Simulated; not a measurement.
The numbers below are computed, except where a source is named.
All-electron atom: Fr IX in [Xe] 4f14 5d10 6s1.

Code: a radial shooting solver on a logarithmic mesh with Libxc functionals. Model: scalar-relativistic Kohn-Sham, exchange-only LDA, spin-polarised, spherical densities, point nucleus; open shells are filled with parallel spins first (spin-orbit coupling, left out, can overturn this in heavy ions).

Energy parts (Ry):
total: -48444.9730
kinetic: 55826.6501
electron-nucleus: -121203.6600
Hartree: 17738.6591
exchange: -806.6222

Orbitals (lengths in bohr, moments of r in powers of bohr):
orbital  occ.  eigenvalue (Ry)      <r>
1s up       1        -7455.870  0.01480
1s down     1        -7455.865  0.01480
2s up       1        -1369.975  0.06221
2s down     1        -1369.972  0.06221
2p up       3        -1159.112  0.05720
2p down     3        -1159.110  0.05720
3s up       1        -343.3650   0.1605
3s down     1        -343.3621   0.1605
3p up       3        -283.9723   0.1636
3p down     3        -283.9694   0.1636
3d up       5        -228.0322   0.1484
3d down     5        -228.0295   0.1484
4s up       1        -88.48862   0.3503
4s down     1        -88.48412   0.3503
4p up       3        -69.05074   0.3753
4p down     3        -69.04572   0.3753
4d up       5        -48.02929   0.3915
4d down     5        -48.02376   0.3914
4f up       7        -25.19425   0.3968
4f down     7        -25.18850   0.3968
5s up       1        -23.45437   0.7472
5s down     1        -23.44186   0.7468
5p up       3        -17.66147   0.8425
5p down     3        -17.64261   0.8413
5d up       5        -11.26176    1.009
5d down     5        -11.22160    1.004
6s up       1         -8.54839    1.572
6s down     0         -8.41822    1.566

The highest occupied level is 6s up at -116.31 eV. Spin moment in Bohr magnetons: 1. Summed over all electrons, <r^2> = 26.38 bohr^2, which gives a Langevin (diamagnetic) susceptibility term of -20.9 x 10^-6 cm^3/mol. The density falls to 0.001 e/bohr^3 at r = 2.68 bohr.

Time and hardware: the calculation behind this took 0.31 s (wall time) on one thread (processor not recorded).
